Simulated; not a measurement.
Ru(C5H4NH2)2 (C₁₀H₁₂N₂Ru). Charge 0, multiplicity 1. Geometry PBE-D4/def2-SVP; atoms count from 1.

```xyz
25

Ru    0.000   -0.001    0.000
C     1.715   -1.432    0.084
N     1.932   -2.425    1.045
C     0.973   -1.581   -1.146
C     1.046   -0.331   -1.874
C     1.787    0.604   -1.074
C     2.174   -0.064    0.150
H     2.774   -2.278    1.605
H     1.909   -3.374    0.667
H     0.498   -2.507   -1.495
H     0.619   -0.140   -2.866
H     2.028    1.639   -1.345
H     2.775    0.368    0.962
C    -1.714    1.433   -0.083
N    -1.930    2.428   -1.042
C    -2.175    0.065   -0.153
C    -1.789   -0.605    1.071
C    -1.047    0.328    1.873
C    -0.972    1.578    1.148
H    -1.904    3.377   -0.663
H    -2.773    2.285   -1.601
H    -2.776   -0.363   -0.965
H    -2.032   -1.641    1.340
H    -0.621    0.133    2.865
H    -0.497    2.503    1.499
```

In the def2 sets Ru takes a core potential; there is no spin–orbit coupling.

(1) Estimate the Mulliken populations from the PBE0/def2-TZVP orbitals of the program.

(2) And the Mayer bond orders between bonded heavy atoms (over 0.3)?

Answers

(1) 
| atom | charge (e) | d electrons |
| --- | --- | --- |
| Ru1 | 0.56 | 6.62 |
| C2 | 0.16 | – |
| N3 | -0.50 | – |
| C4 | -0.24 | – |
| C5 | -0.22 | – |
| C6 | -0.22 | – |
| C7 | -0.24 | – |
| H8 | 0.24 | – |
| H9 | 0.24 | – |
| H10 | 0.13 | – |
| H11 | 0.12 | – |
| H12 | 0.12 | – |
| H13 | 0.13 | – |
| C14 | 0.16 | – |
| N15 | -0.50 | – |
| C16 | -0.24 | – |
| C17 | -0.22 | – |
| C18 | -0.22 | – |
| C19 | -0.24 | – |
| H20 | 0.24 | – |
| H21 | 0.24 | – |
| H22 | 0.13 | – |
| H23 | 0.12 | – |
| H24 | 0.12 | – |
| H25 | 0.13 | – |
Mulliken values and Mayer orders depend strongly on the basis.

(2) Ru1–C2 0.36 (2.24 Å); Ru1–C4 0.44 (2.18 Å); Ru1–C5 0.45 (2.17 Å); Ru1–C6 0.45 (2.17 Å); Ru1–C7 0.44 (2.18 Å); Ru1–C14 0.36 (2.24 Å); Ru1–C16 0.44 (2.18 Å); Ru1–C17 0.45 (2.17 Å); Ru1–C18 0.45 (2.17 Å); Ru1–C19 0.44 (2.18 Å); C2–N3 1.03 (1.40 Å); C2–C4 1.21 (1.44 Å); C2–C7 1.21 (1.44 Å); C4–C5 1.21 (1.45 Å); C5–C6 1.27 (1.44 Å); C6–C7 1.21 (1.45 Å); C14–N15 1.03 (1.40 Å); C14–C16 1.21 (1.44 Å); C14–C19 1.21 (1.44 Å); C16–C17 1.21 (1.45 Å); C17–C18 1.27 (1.44 Å); C18–C19 1.21 (1.45 Å).
